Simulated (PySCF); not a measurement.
Geometry:
| atom | x (Å) | y (Å) | z (Å) |
| --- | --- | --- | --- |
| C1 | -2.061 | 0.949 | -0.717 |
| N2 | -1.327 | -0.018 | 0.064 |
| C3 | -1.978 | -1.283 | 0.311 |
| C4 | 0.052 | 0.046 | 0.093 |
| C5 | 0.741 | 1.174 | -0.372 |
| C6 | 2.117 | 1.252 | -0.295 |
| C7 | 2.861 | 0.214 | 0.239 |
| C8 | 2.195 | -0.909 | 0.697 |
| C9 | 0.819 | -0.998 | 0.627 |
| H10 | -3.127 | 0.755 | -0.618 |
| H11 | -1.799 | 0.914 | -1.782 |
| H12 | -1.873 | 1.957 | -0.344 |
| H13 | -3.056 | -1.151 | 0.239 |
| H14 | -1.753 | -1.632 | 1.320 |
| H15 | -1.674 | -2.057 | -0.406 |
| H16 | 0.206 | 2.006 | -0.800 |
| H17 | 2.614 | 2.139 | -0.662 |
| H18 | 3.937 | 0.279 | 0.293 |
| H19 | 2.755 | -1.734 | 1.115 |
| H20 | 0.347 | -1.895 | 0.994 |

Calculated, not measured (PySCF 2.14): NMR shieldings at PBE0/pcSseg-1/GIAO, geometry from GFN2-xTB. No solvent model, relativity neglected, fast rotation and ring inversion assumed for equivalent nuclei, one computed conformer.

References, each an isolated molecule treated in the same way: 13C and 1H against TMS; 15N vs NH3.

| atoms | nucleus | count | δ (ppm) |
| --- | --- | --- | --- |
| H18 | 1H | 1 | 6.97 |
| H10/H11/H12/H13/H14/H15 | 1H | 6 | 3.05 |
| H17/H19 | 1H | 2 | 7.52 |
| C6/C8 | 13C | 2 | 134.8 |
| N2 | 15N | 1 | ? |
| C1/C3 | 13C | 2 | ? |
| C7 | 13C | 1 | 121.1 |
| C5/C9 | 13C | 2 | ? |
| H16/H20 | 1H | 2 | 6.69 |
| C4 | 13C | 1 | 153.0 |

**Question.** Complete the table.

**Answer.** 
- C5/C9: 114.9 ppm, aromatic CH; resonance donation from the substituent shields this position
- C1/C3: 42.6 ppm, methyl carbon bonded to N; the inductive effect lowers its shielding
- N2: 66.6 ppm, aniline-type nitrogen

Shifts are as computed. Against solution values, carbons near 30 ppm lie about +3 ppm off and those near 130 ppm about +5 ppm. Of 1211 compounds with measured shifts, 218 miss one by over three times the rms of a fit or turn the order of signals round; such compounds aren't used in these exercises. Experimental scales use liquid or dissolved standards, which lie at an offset from isolated NH3 (liquid NH3: subtract about 20 ppm).

The PBE0/pcSseg-1 NMR shielding run behind this (20 atoms in its input) took 55 s (wall time) on one thread (processor not recorded).
